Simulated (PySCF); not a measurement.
## Dy(III) with different ligands

Computed with PySCF 2.14.0, TPSS, def2-SVP on the ligands, density fitting, scalar-relativistic core potentials, no spin-orbit coupling, vacuum. The metal has lcecp-1-SVP with ECP55. Each complex is relaxed within the symmetry of a template of the same shape. Distances are means of the shortest metal–ligand contacts, charges and spins Mulliken's; removal energies are rigid, with the ligand's formal charge and no counterpoise, so too large; for an anion taken off a cation in vacuum most of it is the attraction of opposite charges, and multiply charged cations can part far more cheaply with an electron moved from ligand to metal. lcecp potentials hold a fixed number of 4f electrons in the core, out of states, spins and gaps. Ligands: NCS thiocyanate bound by N.

```
 complex  point group  M–first ligand (Å)  charge on M (e)  removal of one first-named ligand (eV)  unstable modes (below −25 cm⁻¹)
 Dy(CN)3          D3h               2.356             1.37                                    8.88                        not given
Dy(NO3)3           D3               2.332             1.24                                    9.28                        not given
```

Question: What does the calculation give for Dy(NCS)3?

Answer: point group: D3h, M–first ligand (Å): 2.194, charge on M (e): 1.28, removal of one first-named ligand (eV): 8.01, unstable modes (below −25 cm⁻¹): not given.
```xyz
10

Dy    0.0000    0.0000    0.0000
N     2.1940    0.0000    0.0000
C     3.4101    0.0001    0.0000
S     4.9974    0.0001    0.0000
N    -1.0970    1.9001    0.0000
C    -1.7051    2.9532    0.0000
S    -2.4988    4.3279    0.0000
N    -1.0970   -1.9001    0.0000
C    -1.7050   -2.9532    0.0000
S    -2.4987   -4.3280    0.0000
```

Moved off a saddle point of the template and relaxed again: Dy(NO3)3. One start shape was tried for each, so a minimum needn't be the lowest isomer.

Timing: 9 timed runs behind this (inputs of 7 to 13 atoms) took 2.1 s to 1.9 min of wall time each (median 31 s), on 2 to 4 threads of Arm Neoverse V1 or Arm Neoverse V2. The hosts were shared with other jobs, which can slow a run.
